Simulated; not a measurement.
Ideal-gas functions of ClH$_{4}$SbSi, SMILES `[SiH3][SbH][Cl]` at 400 K and 1 bar, from a frequency run at PBE0-D4/def2-TZVP.

Molar mass 189.33 g/mol, point group C1 (symmetry number 1), electronic degeneracy 1, moments of inertia 135.364, 225.252, 348.831 u Å². Harmonic wavenumbers (cm⁻¹, unscaled): 84, 108, 303, 356, 395, 485, 609, 622, 850, 929, 937, 1944, 2212, 2236, 2249.

Use S(trans) = R[1.5 ln M + 2.5 ln T − 1.1517]; rotational temperatures θ = 24.2544 K / I; S(rot) = R[ln(√π/σ · √(T³/θAθBθC)) + 1.5]; for each mode x = 1.438777 ν̃/T, S = R[x/(eˣ − 1) − ln(1 − e⁻ˣ)] and H = RT x/(eˣ − 1); 1 cm⁻¹ = 0.0119627 kJ/mol; R = 8.31446 J/(mol·K).

Task: By hand: the entropy, in J/(mol·K).

Result: Translation 180.4. Rotation: θ = 0.1792, 0.1077, 0.0695 K, giving 119.5. Vibration, mode by mode: 18.30, 16.23, 8.00, 6.80, 6.06, 4.67, 3.28, 3.16, 1.65, 1.32, 1.29, 0.06, 0.03, 0.02, 0.02, in all 70.9. Electronic 0.0. Sum 370.8 J/(mol·K).

Task: By hand: H − E and G − E in kJ/mol, counted from the electronic energy.

Result: Zero-point energy ½ × 14319 × 0.0119627 = 85.6; thermal vibration 14.9; translation, rotation and pV give 4 RT = 13.3. H − E = 113.8 kJ/mol, and G − E = 113.8 − 400 × 370.8/1000 = -34.5 kJ/mol.

Vibration gives 19 % of the entropy, 34.5 J/(mol·K) of it from the modes under 150 cm⁻¹: soft modes count most, and the harmonic formula is weakest for them. The sum counts one conformer and one mirror image; others add a mixing term.

Wall-clock times of runs on this molecule (7 atoms): PBE0-D4/def2-TZVP relaxation, 8 s; PBE0-D4/def2-TZVP vibrational analysis, 32 s. They ran on 4 threads of AMD EPYC 9R45. The hosts were shared, and the program was a development build.
